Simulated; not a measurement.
Harmonic frequencies (cm⁻¹) at PBE0-D4/def2-TZVP from the program: 25, 78, 113, 189, 202, 441, 461, 488, 525, 595, 613, 682, 686, 722, 773, 935, 940, 951, 1248, 1338, 1957, 1986, 2218, 2221, 2225, 2285, 3561.

Question: Which molecule is it?
A. `C#[C][Ga]([NH2])[SiH3]`
B. `O=CC[SiH3]`
C. `[AlH2][NH]C#C[SiH3]`
D. `BOCCS`

Answer: C.

Wall-clock times of runs on species here: PBE0-D4/def2-TZVP vibrational analysis (4 runs), 51 s to 2.9 min each. They ran on 2 to 4 threads of AMD EPYC 7R13 or Arm Neoverse V1 (where recorded), plus one NVIDIA H100 GPU for one of the runs. Some shared hosts and GPUs; development build.
